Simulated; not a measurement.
Question: These are the eigenvalues of the occupied orbitals of an atom or ion with whole-number occupations (eV). Method: Dirac Kohn-Sham, PBEsol, spin-unpolarised, spherical densities, finite nucleus; Fermi nuclear charge, rms radius of each element as measured or else 0.836 A^(1/3) + 0.57 fm; computed with a radial shooting solver on a logarithmic mesh with Libxc functionals.

| orbital | eigenvalue |
|---|---|
| 1s1/2 | -169203.7 |
| 2s1/2 | -33631.64 |
| 2p1/2 | -32694.42 |
| 2p3/2 | -24308.37 |
| 3s1/2 | -8892.336 |
| 3p1/2 | -8441.161 |
| 3p3/2 | -6435.152 |
| 3d3/2 | -5726.487 |
| 3d5/2 | -5364.253 |
| 4s1/2 | -2471.965 |
| 4p1/2 | -2255.120 |
| 4p3/2 | -1694.303 |
| 4d3/2 | -1354.713 |
| 4d5/2 | -1259.870 |
| 4f5/2 | -812.8148 |
| 4f7/2 | -785.4720 |
| 5s1/2 | -611.9777 |
| 5p1/2 | -517.8861 |
| 5p3/2 | -363.4120 |
| 5d3/2 | -226.0626 |
| 5d5/2 | -203.6933 |
| 6s1/2 | -105.3025 |
| 6p1/2 | -74.2326 |
| 6p3/2 | -46.5212 |
| 5f5/2 | -46.4098 |
| 5f7/2 | -42.3243 |
| 7s1/2 | -14.6828 |
| 6d3/2 | -13.6381 |

Which element is it, and in what charge state? The configuration may be excited. Open shells, if any, fill j = l - 1/2 first.

Answer: Z = 107, bohrium, charge +1: Bh+ in [Rn] 5f14 6d4 7s2. The list shows which subshells hold electrons but not how many an open one holds; the 1s level, -6218.1 hartree, gives Z - s = 111.5 by -(Z - s)^2/2, which with screening and relativity narrows Z to a few neighbours, and the depths of the outer levels then fix element, charge and occupations together.

Cost: the calculation behind this took 0.21 s (wall time) on one thread (processor not recorded).
